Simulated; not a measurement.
One composition, many first guesses: H6S2Si2, drawn as [SiH3][SiH](S)S. Multiplicity 1 throughout.

Atoms are numbered as in this geometry, which each start damages in one way:

```xyz
10

Si    -1.1896    -0.8774     0.1298
Si     0.5865     0.3491     0.7007
S      2.3380    -0.4507    -0.2474
S      0.2869     2.3758     0.0612
H     -0.9836    -2.2666     0.5651
H     -1.3547    -0.8378    -1.3306
H     -2.3902    -0.3282     0.7768
H      0.7583     0.3144     2.1605
H      1.7914    -0.2655    -1.5309
H      0.1571     1.9868    -1.2850
```
Charge 0, spin multiplicity 1.

Method: PBE0/def2-TZVP, restricted.

```tsv
	start	first stationary point	final structure	point group	ΔE (kcal/mol)
A	all coordinates scaled by 0.85	minimum	same bonds	Cs	0.0
B	every atom displaced at random, sigma 0.45 A	minimum	S[SiH2][SiH2]S	C1	1.1
C	H5 moved onto Si2	minimum	same bonds	Cs	0.0
D	every atom displaced at random, sigma 0.45 A	minimum	same bonds	Cs	0.0
E	every atom displaced at random, sigma 0.10 A	minimum	same bonds	Cs	0.0
```

ΔE is the electronic energy of the final structure above the lowest one found. Bonds are judged by distance (1.2 times the sum of covalent radii, 1.32 for bridging hydrogen, 1.5 where pieces are held stiffly; atoms across a flat four-ring of two O, N, S or halogen bridges, and doubly bridged s-block atoms, are not joined). A few starts can't show that the lowest structure is among them.
